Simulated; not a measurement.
The numbers below are computed, except where a source is named.
Species: the krypton ion Kr4+. Configuration: [Ar] 3d10 4p2 4d2 (not the ground configuration).

Level of theory: Dirac Kohn-Sham, RPBE, spin-unpolarised, spherical densities, finite nucleus; open shells fill j = l - 1/2 first; Fermi nuclear charge, rms radius 4.1884 fm (a radial shooting solver on a logarithmic mesh with Libxc functionals).

Energy parts (eV):
| part | energy |
|---|---|
| total | -75733.616 |
| kinetic | 77776.854 |
| electron-nucleus | -180965.201 |
| Hartree | 30033.912 |
| exchange-correlation | -2579.180 |

Orbitals (lengths in bohr, moments of r in powers of bohr; <r^-3> diverges for s and p1/2):
orbital,occ.,eigenvalue (eV),<r^-3>,<r^2>
1s1/2,2,-14222.64,-,0.002318
2s1/2,2,-1929.751,-,0.03963
2p1/2,2,-1750.146,-,0.03038
2p3/2,4,-1696.286,1428,0.03181
3s1/2,2,-329.2368,-,0.3216
3p1/2,2,-265.7147,-,0.3306
3p3/2,4,-257.7667,212.9,0.3432
3d3/2,4,-147.0065,27.93,0.3663
3d5/2,6,-145.6866,26.97,0.3711
4s1/2,0,-77.6322,-,2.232
4p1/2,2,-61.4353,-,2.717
4p3/2,0,-60.3873,28.29,2.796
4d3/2,2,-36.7166,2.671,4.606
4d5/2,0,-36.5918,2.595,4.639
4f5/2,0,-19.0812,0.09906,10.85
4f7/2,0,-19.0791,0.09892,10.85
5p1/2,0,-25.5888,-,12.60
5p3/2,0,-25.3042,7.699,12.86
5d3/2,0,-17.7092,0.8608,20.12
5d5/2,0,-17.6686,0.8378,20.20

The highest occupied level is 4d3/2 at -36.717 eV. The configuration is held as typed, so some empty levels lie below it. The electron density at the nucleus is 4.936e+04 e/bohr^3. Summed over all electrons, <r^2> = 21.29 bohr^2, which gives a Langevin (diamagnetic) susceptibility term of -16.9 x 10^-6 cm^3/mol. The density falls to 0.001 e/bohr^3 at r = 3.54 bohr.

Run on one thread of a shared host, so times are rough (Arm Neoverse N1): 0.16 s of CPU time, 0.16 s wall, 15 iterations on 2189 mesh points.
